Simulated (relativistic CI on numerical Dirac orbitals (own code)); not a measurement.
# Hs4+ (6d4) in a crystal field

Calculated by Dirac-Coulomb-Breit CI, orbitals from a KLI potential per configuration, model QED (radiative potential, 1s self-energy scaled to tabulated hydrogen-like ionisation energies), valence Slater integrals scaled by 0.8, one configuration in a parametric crystal field (own radial code).

Field parameters in Wybourne normalisation: D3d B²₀ = −7Dσ, B⁴₀ = −14Dq − 21Dτ, B⁴₃ = −14√(10/7) Dq. The field is a parameter set, without covalency.

S is read from ⟨S²⟩ = S(S + 1).

Levels (cm⁻¹, degeneracy): 0 (1), 8246 (2), 10713 (1), 12943 (2), 13272 (1), 13905 (2), 24429 (2), 25953 (1), 26289 (2), 37761 (1), 37865 (2), 38043 (1).

(1) Which field gives this pattern?
A. D3d, 10Dq = 38750, Dσ = -330, Dτ = 370 cm⁻¹
B. D3d, 10Dq = 38750, Dσ = -980, Dτ = 370 cm⁻¹
C. D3d, 10Dq = 38750, Dσ = 330, Dτ = 370 cm⁻¹
D. D3d, 10Dq = 38750, Dσ = 550, Dτ = 370 cm⁻¹

Answers

(1) D. D3d, 10Dq = 38750, Dσ = 550, Dτ = 370 cm⁻¹, ground level with S = 1.00.
